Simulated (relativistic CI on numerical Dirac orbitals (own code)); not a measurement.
**Ions with 76 electrons, Os to Pa¹⁵⁺**

Computed by Dirac-Coulomb-Breit CI, separate exchange-only KLI orbitals for each configuration, QED by a radiative potential, unscaled Slater integrals (own radial code, finite nucleus).

Configuration list (outside the closed core [Kr] 4d10 4f14): 5s2 5p6 5d8, 5s2 5p6 5d7 6s, 5s2 5p6 5d7 5f, 5s2 5p5 5d9, 5s2 5p6 5d7 6p, 5s2 5p6 5d6 6s2, 5s 5p6 5d9. Double excitations out of closed p, d and f shells are left out; levels of such configurations are missing from the list, as are those of other unlisted configurations, and high levels can miss mixing partners.

Energies above each ion's lowest level, in eV. Levels are followed by their leading LS label, which can pass from one level to another where the coupling changes.

| Ion | 5s2 5p6 5d7 6s 5F_5 | 5s2 5p6 5d8 3F_4 | 5s2 5p6 5d8 3F_3 | 5s2 5p6 5d8 3P_0 | 5s2 5p6 5d8 3P_2 | 5s2 5p6 5d8 1D_2 | 5s2 5p6 5d8 3P_1 |
| --- | --- | --- | --- | --- | --- | --- | --- |
| Os | 0.29316 |  |  |  |  |  |  |
| Ir⁺ | 0 | 0.56094 | 1.3671 | 1.6355 | 0.62121 |  |  |
| Pt²⁺ | 2.5002 | 0 | 1.0985 | 2.1209 |  | 0.77681 | 2.2083 |
| Au³⁺ | 6.2522 | 0 | 1.4116 | 2.6434 | 2.3069 | 0.98863 | 2.9086 |
| Hg⁴⁺ | 10.479 | 0 | 1.7476 | 3.0257 | 2.7867 | 1.1247 | 3.4619 |
| Tl⁵⁺ | 15.097 | 0 | 2.1113 | 3.3549 | 3.2637 | 1.2314 | 3.9872 |
| Pb⁶⁺ | 20.056 | 0 | 2.5052 | 3.6554 | 3.7565 | 1.3215 | 4.5167 |
| Bi⁷⁺ | 25.325 | 0 | 2.9308 | 3.937 | 4.2728 | 1.401 | 5.0632 |
| At⁹⁺ | 36.694 | 0 | 3.8836 | 4.4607 | 5.3912 | 1.5393 | 6.2321 |
| Rn¹⁰⁺ | 42.763 | 0 | 4.414 | 4.7075 | 5.9988 | 1.6015 | 6.8622 |
| Fr¹¹⁺ | 49.065 | 0 | 4.9824 | 4.9463 | 6.6415 | 1.6604 | 7.5266 |
| Ra¹²⁺ | 55.589 | 0 | 5.5904 | 5.1782 | 7.3215 | 1.7167 | 8.2276 |
| Ac¹³⁺ | 62.32 | 0 | 6.2395 | 5.4039 | 8.0407 | 1.7709 | 8.9673 |
| Th¹⁴⁺ | ? | ? | ? | ? | ? | ? | ? |
| Pa¹⁵⁺ | 76.374 | 0 | 7.6678 | 5.8397 | 9.6043 | 1.8745 | 10.571 |

(1) Fill in the row of Th¹⁴⁺.

In the calculation the lowest level changes from 5s2 5p6 5d6 6s2 5D_4 to 5s2 5p6 5d7 6s 5F_5 at Ir⁺; from 5s2 5p6 5d7 6s 5F_5 to 5s2 5p6 5d8 3F_4 at Pt²⁺.

Between Z = 88 and 91 the energy of 5s2 5p6 5d7 6s 5F_5 follows a local power law Z^9.5. For orientation: electrostatic splittings inside a shell grow about linearly with the screened charge, excitations that change n as its square, and fine structure as its fourth power; written in Z itself the exponents are larger, since the screened charge grows faster in proportion.

The members near neutrality are the least accurate: they can be off by several eV, miss lower levels of configurations outside the list, or start from a wrong lowest level.

Answers

(1) 5s2 5p6 5d7 6s 5F_5 69.257, 5s2 5p6 5d8 3F_4 0, 5s2 5p6 5d8 3F_3 6.9314, 5s2 5p6 5d8 3P_0 5.6242, 5s2 5p6 5d8 3P_2 8.8011, 5s2 5p6 5d8 1D_2 1.8234, 5s2 5p6 5d8 3P_1 9.7478 (eV).

Cost: 15 timed runs behind this took 0.97 to 1.4 s of wall time each (median 1.1 s), on one thread of Intel Xeon Platinum 8259CL (Skylake/Cascade Lake). The hosts were shared with other jobs, which can slow a run.
